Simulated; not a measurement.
All-electron atom: Fr+ in [Rn].

All-electron calculation, scalar-relativistic Kohn-Sham, SCAN, spin-polarised, spherical densities, finite nucleus; meta-GGA in the generalised Kohn-Sham scheme; Fermi nuclear charge, rms radius 5.6951 fm. Program: a radial shooting solver on a logarithmic mesh with Libxc functionals.

Energy parts (eV):
| part | energy |
|---|---|
| total | -659930.32 |
| kinetic | 759169.89 |
| electron-nucleus | -1656640.82 |
| Hartree | 249222.86 |
| exchange-correlation | -11682.26 |

Orbitals (lengths in bohr, moments of r in powers of bohr; <r^-3> diverges for s and p1/2):
orbital  occ.  eigenvalue (eV)  <r^-3>       <r^4>      <r>   <1/r>
1s          2        -101429.0       -   2.626e-07  0.01480   111.3
2s          2        -18593.62       -  0.00003688  0.06219   26.23
2p          6        -15719.81   37610  0.00003196  0.05718   22.51
3s          2        -4605.390       -    0.001307   0.1603   9.710
3p          6        -3791.524    8934    0.001506   0.1634   8.644
3d         10        -3020.997    1038    0.001162   0.1485   8.060
4s          2        -1125.824       -     0.02735   0.3500   4.206
4p          6        -858.3169    2272     0.03721   0.3747   3.751
4d         10        -566.8853   237.9     0.04834   0.3912   3.382
4f         14        -251.7648   51.05     0.06438   0.3972   3.018
5s          2        -230.3992       -      0.5632   0.7514   1.832
5p          6        -151.6090   480.7      0.9442   0.8476   1.586
5d         10         -63.8873   38.33       2.360    1.034   1.273
6s          2         -34.4167       -       18.47    1.775  0.7314
6p          6         -17.8387   61.45       47.97    2.226  0.5726

The highest occupied level is 6p at -17.839 eV. The electron density at the nucleus is 4.457e+06 e/bohr^3 (large components only). The density falls to 0.001 e/bohr^3 at r = 4.18 bohr.

Cost: the run behind this took 0.34 s of wall time on one thread (processor not recorded).
